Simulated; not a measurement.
The numbers below are computed, except where a source is named.
Species: I+. Configuration: [Kr] 4d10 5s2 5p4.

Code: a radial shooting solver on a logarithmic mesh with Libxc functionals. Model: scalar-relativistic Kohn-Sham, LDA (Slater exchange, Perdew-Wang correlation), spin-polarised, spherical densities, finite nucleus; open shells are filled with parallel spins first (spin-orbit coupling, left out, can overturn this in heavy ions); Fermi nuclear charge, rms radius 4.75 fm.

Energy parts (eV):
total: -193472.583
kinetic: 203014.720
electron-nucleus: -467792.582
Hartree: 76064.681
exchange-correlation: -4759.403

Orbitals (lengths in bohr, moments of r in powers of bohr):
| orbital | occ. | eigenvalue (eV) | <1/r> |
|---|---|---|---|
| 1s up | 1 | -32955.35 | 56.78 |
| 1s down | 1 | -32955.27 | 56.78 |
| 2s up | 1 | -5100.903 | 13.01 |
| 2s down | 1 | -5100.862 | 13.01 |
| 2p up | 3 | -4582.109 | 12.45 |
| 2p down | 3 | -4582.048 | 12.45 |
| 3s up | 1 | -1036.688 | 4.660 |
| 3s down | 1 | -1036.619 | 4.660 |
| 3p up | 3 | -868.5128 | 4.433 |
| 3p down | 3 | -868.4381 | 4.433 |
| 3d up | 5 | -615.8161 | 4.198 |
| 3d down | 5 | -615.7460 | 4.198 |
| 4s up | 1 | -189.7414 | 1.890 |
| 4s down | 1 | -189.5920 | 1.890 |
| 4p up | 3 | -136.9345 | 1.730 |
| 4p down | 3 | -136.7680 | 1.730 |
| 4d up | 5 | -59.9477 | 1.441 |
| 4d down | 5 | -59.6828 | 1.445 |
| 5s up | 1 | -27.0337 | 0.6811 |
| 5s down | 1 | -25.8270 | 0.6837 |
| 5p up | 3 | -16.0529 | 0.5585 |
| 5p down | 1 | -14.8462 | 0.5545 |

The highest occupied level is 5p down at -14.846 eV. The electron density at the nucleus is 2.56e+05 e/bohr^3 (large components only). The density falls to 0.001 e/bohr^3 at r = 4.18 bohr. For comparison, the ionisation energy in NIST's Atomic Spectra Database is 19.131 eV (measured). In exact Kohn-Sham theory the highest level is minus the ionisation energy, but local and semilocal functionals leave it too shallow, through self-interaction and a potential that decays too fast; potentials with the right tail come closer.

Timing: the run behind this took 0.24 s on one thread (processor not recorded).
